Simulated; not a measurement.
Born–Oppenheimer molecular dynamics of BBrH4O (7 atoms, charge 0, multiplicity 1). It starts at the highest image of a converged band, a first-order saddle point between two minima.

Method: RKS BHLYP-D4/def2-SVP.

```yaml
ensemble: NVE (velocity Verlet)
time_step: 0.5 fs
steps_asked: 200
starting_velocities_drawn_for: 300 K
seed: 10961
```

Frames 1 fs apart, positions in Å, forces in eV/Å.

Velocities at 15 fs (Å/ps):

```
B 2.85 12.70 -0.57
O -1.66 -2.22 2.10
H -1.27 0.23 -9.45
H -1.48 -13.77 -6.20
H -8.89 -12.27 12.47
Br -0.12 -0.67 -0.69
H 16.84 -22.23 30.65
```

```xyz
7
Properties=species:S:1:pos:R:3:forces:R:3 time_fs=15 energy_less_start_eV=-0.040 T=365
B 0.047 0.060 0.086 -0.67 1.27 0.49
O -0.100 -0.063 1.656 -1.09 0.65 0.74
H -1.036 -0.080 1.988 1.32 -0.03 -0.71
H 1.140 -0.336 -0.195 -0.20 0.30 -0.13
H -0.987 -0.085 -0.569 0.85 -0.04 0.73
Br 0.090 2.495 0.582 0.20 -0.94 -0.52
H 0.229 0.879 1.934 -0.42 -1.20 -0.60
7
Properties=species:S:1:pos:R:3:forces:R:3 time_fs=16 energy_less_start_eV=-0.085 T=432
B 0.050 0.073 0.086 -0.62 1.18 0.48
O -0.102 -0.065 1.658 -0.61 0.50 0.57
H -1.031 -0.080 1.976 0.87 -0.01 -0.51
H 1.137 -0.348 -0.202 -0.29 0.40 -0.08
H -0.992 -0.097 -0.553 0.87 0.04 0.69
Br 0.090 2.494 0.581 0.20 -1.02 -0.57
H 0.244 0.852 1.962 -0.43 -1.09 -0.59
7
Properties=species:S:1:pos:R:3:forces:R:3 time_fs=17 energy_less_start_eV=-0.146 T=526
B 0.051 0.088 0.086 -0.44 1.14 0.55
O -0.104 -0.066 1.661 0.21 0.02 0.10
H -1.018 -0.080 1.958 -0.09 0.00 -0.14
H 1.132 -0.357 -0.209 -0.32 0.48 -0.04
H -0.989 -0.109 -0.531 0.71 0.09 0.55
Br 0.089 2.493 0.580 0.20 -1.11 -0.64
H 0.255 0.813 1.984 -0.27 -0.62 -0.39
7
Properties=species:S:1:pos:R:3:forces:R:3 time_fs=18 energy_less_start_eV=-0.178 T=576
B 0.053 0.103 0.086 -0.16 1.16 0.70
O -0.107 -0.068 1.663 0.97 -0.81 -0.56
H -1.007 -0.080 1.939 -1.15 0.02 0.24
H 1.123 -0.361 -0.217 -0.29 0.54 -0.01
H -0.978 -0.120 -0.503 0.39 0.10 0.32
Br 0.089 2.492 0.579 0.19 -1.20 -0.70
H 0.263 0.769 2.003 0.06 0.19 0.00
7
Properties=species:S:1:pos:R:3:forces:R:3 time_fs=19 energy_less_start_eV=-0.184 T=586
B 0.055 0.119 0.087 0.14 1.21 0.93
O -0.108 -0.070 1.666 1.06 -1.69 -1.10
H -1.006 -0.080 1.923 -1.61 0.06 0.42
H 1.112 -0.359 -0.225 -0.18 0.56 0.00
H -0.965 -0.131 -0.472 -0.04 0.09 0.04
Br 0.089 2.491 0.578 0.17 -1.28 -0.75
H 0.272 0.728 2.022 0.45 1.05 0.45
7
Properties=species:S:1:pos:R:3:forces:R:3 time_fs=20 energy_less_start_eV=-0.206 T=620
B 0.056 0.137 0.090 0.38 1.29 1.19
O -0.109 -0.074 1.667 0.40 -2.10 -1.19
H -1.019 -0.079 1.910 -1.06 0.13 0.32
H 1.100 -0.352 -0.234 -0.01 0.55 -0.02
H -0.951 -0.140 -0.441 -0.47 0.05 -0.24
Br 0.089 2.490 0.577 0.16 -1.34 -0.78
H 0.285 0.695 2.044 0.60 1.40 0.70
7
Properties=species:S:1:pos:R:3:forces:R:3 time_fs=21 energy_less_start_eV=-0.249 T=685
B 0.058 0.156 0.093 0.43 1.35 1.40
O -0.110 -0.078 1.669 -0.39 -1.69 -0.74
H -1.043 -0.077 1.901 0.06 0.20 0.10
H 1.087 -0.341 -0.242 0.20 0.52 -0.05
H -0.942 -0.149 -0.412 -0.77 0.04 -0.44
Br 0.089 2.488 0.576 0.16 -1.38 -0.79
H 0.303 0.676 2.074 0.32 0.96 0.52
7
Properties=species:S:1:pos:R:3:forces:R:3 time_fs=22 energy_less_start_eV=-0.277 T=730
B 0.060 0.175 0.097 0.24 1.34 1.47
O -0.111 -0.084 1.669 -0.76 -0.79 -0.04
H -1.066 -0.073 1.892 1.04 0.23 -0.07
H 1.076 -0.324 -0.251 0.38 0.47 -0.07
H -0.940 -0.158 -0.387 -0.81 0.09 -0.52
Br 0.089 2.487 0.575 0.15 -1.41 -0.79
H 0.325 0.665 2.108 -0.24 0.07 0.02
7
Properties=species:S:1:pos:R:3:forces:R:3 time_fs=23 energy_less_start_eV=-0.291 T=751
B 0.063 0.196 0.103 -0.14 1.24 1.39
O -0.113 -0.089 1.670 -0.65 0.03 0.56
H -1.079 -0.067 1.883 1.49 0.23 -0.11
H 1.069 -0.302 -0.260 0.51 0.44 -0.09
H -0.946 -0.165 -0.367 -0.60 0.21 -0.48
Br 0.089 2.485 0.574 0.14 -1.44 -0.77
H 0.344 0.656 2.142 -0.76 -0.70 -0.50
7
Properties=species:S:1:pos:R:3:forces:R:3 time_fs=24 energy_less_start_eV=-0.323 T=801
B 0.065 0.218 0.110 -0.57 1.06 1.17
O -0.114 -0.095 1.671 -0.15 0.49 0.85
H -1.078 -0.058 1.873 1.31 0.20 -0.04
H 1.066 -0.277 -0.271 0.53 0.42 -0.06
H -0.958 -0.171 -0.352 -0.22 0.38 -0.35
Br 0.089 2.483 0.572 0.13 -1.45 -0.76
H 0.356 0.639 2.171 -1.02 -1.09 -0.82
7
Properties=species:S:1:pos:R:3:forces:R:3 time_fs=25 energy_less_start_eV=-0.385 T=896
B 0.067 0.242 0.117 -0.90 0.84 0.88
O -0.116 -0.101 1.672 0.59 0.50 0.77
H -1.066 -0.048 1.862 0.56 0.18 0.13
H 1.069 -0.247 -0.281 0.43 0.43 0.01
H -0.971 -0.173 -0.340 0.18 0.55 -0.21
Br 0.090 2.481 0.571 0.11 -1.46 -0.74
H 0.358 0.613 2.193 -0.96 -1.05 -0.83
7
Properties=species:S:1:pos:R:3:forces:R:3 time_fs=26 energy_less_start_eV=-0.449 T=994
B 0.068 0.265 0.126 -1.04 0.63 0.55
O -0.118 -0.106 1.674 1.31 0.06 0.31
H -1.048 -0.036 1.853 -0.53 0.18 0.33
H 1.075 -0.213 -0.292 0.26 0.45 0.11
H -0.983 -0.170 -0.330 0.50 0.69 -0.10
Br 0.090 2.479 0.569 0.08 -1.44 -0.71
H 0.352 0.577 2.208 -0.57 -0.58 -0.49
```

Of the whole run (100 fs, mean temperature of the second half 715 K): The conserved energy stayed within 0.21 meV per atom of its start (net change 0.049 meV per atom), so the integration is sound. The kinetic energy rose, since the run started high on the potential surface and went downhill. A run of 0.1 ps of so small a system gives no equilibrium averages. The orbitals stay closed-shell, which can raise the energy where a bond breaks towards radicals; this wasn't checked here.

Run time: 9.6 min on 1 thread of Arm Neoverse V1, on a shared host, peak memory 0.15 GiB.
